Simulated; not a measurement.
Values are calculated unless marked as measured or tabulated.
Pm3+, configuration [Kr] 4d10 4f4.5 5s1.5 5p6 (fractional occupations, a model configuration). Code: a radial shooting solver on a logarithmic mesh with Libxc functionals. Model: scalar-relativistic Kohn-Sham, PBE, spin-polarised, spherical densities, point nucleus; open shells are filled with parallel spins first (spin-orbit coupling, left out, can overturn this in heavy ions).

X-ray form factor f0, the Fourier transform of the density (f0(0) = 58):

sin(theta)/lambda (1/angstrom),f0 (electrons)
0.05,57.335
0.1,55.469
0.15,52.733
0.2,49.536
0.25,46.241
0.3,43.097
0.4,37.644
0.5,33.247
0.6,29.587
0.8,23.818
1,19.851
1.25,16.719
1.5,14.514
2,10.739

Timing: the run behind this took 0.27 s of wall time on one thread (processor not recorded).
